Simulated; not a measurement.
Coupled-cluster diagnostics for the cluster Cd2S2.

Geometry of the singlet (r2SCAN-D4/def2-SVP):

```xyz
4

Cd    0.320    2.583    0.349
Cd   -2.182   -1.452   -0.161
S     0.085   -0.052   -0.009
S     1.777   -1.079   -0.179
```

In the def2 sets Cd takes a core potential; there is no spin–orbit coupling. Correlated methods freeze 10 core orbitals; core or outer-core shells of Cd are correlated, in sets that lack core-valence functions. Another isomer (triplet) lies 0.15 eV lower at PBE0-D4/def2-TZVP; other spin states weren't run for this one.

Estimate the CCSD(T) correlation energy, the shares of MP2 and (T), T1 and the reference's ⟨S²⟩ for: charge 0, singlet, own geometry in def2-TZVP; and the rough time on 2 threads of Arm Neoverse V1 on a shared host.


```tsv
state	basis	correlation (eV)	MP2 share (%)	(T) share (%)	T1	⟨S²⟩ (pure)	wall time	remarks
charge 0, singlet, own geometry	def2-TZVP	-37.517	99.2	3.5	0.017	0.00 (0.00)	3.6 min	restricted SCF unstable
```
Customary marks for T1 are 0.02 (closed shells), 0.045 (open shells) and about 0.05 (3d metals). T1 stays under 0.02 throughout.
